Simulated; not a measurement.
Reactions of C2H5NOSi, SMILES `[SiH3]C1=NCO1`.

Calculated with an electronic-structure code (gas phase, PBE0-D4/def2-TZVP geometries, no zero-point term in ΔE). CBS: MP2 limit from def2 TZ/QZ plus the TZ coupled-cluster correction, frozen cores. This one scheme is used for every species. DFT in def2-TZVPP. def2 core potentials past Kr. For Br, Ga, In, Mg, Sc outer-core shells are correlated without core-valence functions, which leaves a few kJ/mol of doubt a bond. Scalar relativity is left out up to krypton. One conformer a species, not always the lowest.

| reaction | PBE0-D4 (eV) | B2PLYP (eV) | HF/CBS(def2) (eV) | CCSD/CBS(def2) (eV) |
| --- | --- | --- | --- | --- |
| `[SiH3]C1=NCO1` + `[OH][InH2]` → `[SiH3][O][InH2]` + `C1=NCO1` | -1.08 | -1.17 | -1.43 | -1.20 |
| `[SiH3]C1=NCO1` + `[OH][Ga]([OH])[Cl]` → `[OH][Ga]([Cl])[O][SiH3]` + `C1=NCO1` | -1.00 | -1.09 | -1.34 | -1.11 |
| `[SiH3]C1=NCO1` + CH₄ → `CC1=NCO1` + SiH₄ | 0.00 | 0.03 | -0.10 | 0.03 |
| `[SiH3]C1=NCO1` + `O[Si](F)(Cl)Br` → `O[Si]([SiH3])(Cl)Br` + `FC1=NCO1` | 1.61 | 1.90 | 1.95 | 1.97 |
| `[SiH3]C1=NCO1` + `CNB[SiH3]` → `CN([SiH3])B[SiH3]` + `C1=NCO1` | -0.30 | -0.29 | -0.34 | -0.35 |
| `[SiH3]C1=NCO1` + `[OH][Mg][O][SiH3]` → `[SiH3][O][Mg][O][SiH3]` + `C1=NCO1` | -1.23 | -1.33 | -1.57 | -1.37 |
| `[SiH3]C1=NCO1` + `[NH2][Sc]([OH])[O][SiH3]` → `[NH2][Sc]([O][SiH3])[O][SiH3]` + `C1=NCO1` | -1.14 | -1.23 | -1.48 | -1.26 |
| `[SiH3]C1=NCO1` + `OB(O)Br` → `OB(Br)O[SiH3]` + `C1=NCO1` | -0.91 | -1.00 | -1.19 | -1.03 |
| `[SiH3]C1=NCO1` + `CC1(F)BO1` → `CC1([SiH3])BO1` + `FC1=NCO1` | -0.06 | 0.02 | 0.00 | 0.03 |

(1) Give the CCSD(T)/CBS values in the same order. (Estimate.)

Largest T1 diagnostic: 0.017, for `[OH][InH2]`.

Results:

(1) The program gave: -1.16, -1.07, 0.05, 1.95, -0.35, -1.34, -1.22, -1.00, 0.02 eV.

Wall times of runs on species here (5 to 15 atoms): PBE0-D4/def2-TZVPP single point (22 runs), 0.25 to 13 s each on 2 to 4 threads, plus one NVIDIA H100 GPU for 2 of the runs; PBE0-D4/def2-TZVP vibrational analysis (18 runs), 1.7 s to 4.7 min each on 2 to 4 threads, plus one NVIDIA H100 GPU for 3 of the runs. They ran on various AMD EPYC and Arm Neoverse processors (where recorded). Some hosts and some GPUs were shared, and the program was a development build.
